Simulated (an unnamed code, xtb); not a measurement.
One start relaxed at several levels (xtb for GFN2-xTB, else the unnamed code in def2-TZVP; correlated levels with the program's default frozen cores; the unnamed code runs restricted): Li(Me) (intended: SMILES [Li][CH3]), all coordinates scaled by 1.25.

```xyz
5

Li     0.5679    -2.1680    -0.0941
C     -0.0392     0.1468     0.0122
H      1.0112     0.9926    -0.2291
H     -0.5467     0.5410     1.2198
H     -0.9932     0.4878    -0.9087
```
Charge 0, spin multiplicity 1.

Bonds are judged by distance (1.2 times the sum of covalent radii, 1.32 for bridging hydrogen, 1.5 where pieces are held stiffly; atoms across a flat four-ring of two O, N, S or halogen bridges, and doubly bridged s-block atoms, are not joined).

| level | first stationary point | lowering from it (kcal/mol) | final structure | point group | C–Li bonds (Å) | C–H bonds (Å) | lowest mode (cm⁻¹) | rough cost (core-s, shared machine) |
|---|---|---|---|---|---|---|---|---|
| GFN2-xTB | minimum | 0.0 | same bonds | C3v | 1.916 | 1.095 | 303 | - |
| HF | minimum | 0.0 | same bonds | C3v | 1.987 | 1.092 | 464 | 3 |
| MP2 | minimum | 0.0 | same bonds | C3v | 1.978 | 1.097 | 455 | 8 |
| CCSD(T) | minimum | 0.0 | same bonds | C3v | ? | ? | ? | 60 |

Estimate the withheld CCSD(T) entries.


- CCSD(T), C–Li bonds (Å): 1.976
- CCSD(T), C–H bonds (Å): 1.101
- CCSD(T), lowest mode (cm⁻¹): 450

MP2, CCSD(T): Frozen core orbitals: 1, fewer than the noble-gas cores hold.
